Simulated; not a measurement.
Rf II, configuration [Rn] 5f14 6d1 7s2. Method: Dirac Kohn-Sham, PBE, spin-unpolarised, spherical densities, finite nucleus; open shells fill j = l - 1/2 first; Fermi nuclear charge, rms radius 5.95 fm (estimated from 0.836 A^(1/3) + 0.57 fm); computed with a radial shooting solver on a logarithmic mesh with Libxc functionals.

Radial electron density D(r) = 4 pi r^2 rho(r):

r (bohr)  D(r) (e/bohr)
0.002343          107.5
0.003201          135.3
0.004373          159.9
0.005974          174.2
0.008228          172.7
0.01124           159.0
0.01536           150.3
0.02115           166.9
0.02889           198.9
0.03947           203.5
0.05435           174.4
0.07425           181.4
0.1014            207.2
0.1386            161.9
0.1908            142.2
0.2607            153.3
0.3562            87.67
0.4905            58.73
0.6701            53.34
0.9155            32.38
1.261             16.59
1.722             6.764
2.353             2.475
3.215             1.070
4.427            0.3026
6.048           0.03637
8.262          0.001263

D(r) has 5 maxima, at r = 0.00679, 0.0350, 0.0990, 0.239, 0.544 bohr, and minima at 0.0151, 0.0613, 0.173, 0.487 bohr, inside which lie 2.16, 10.70, 30.41, 63.85 electrons.

Run time: the run behind this took 0.21 s (wall time) on one thread (processor not recorded).
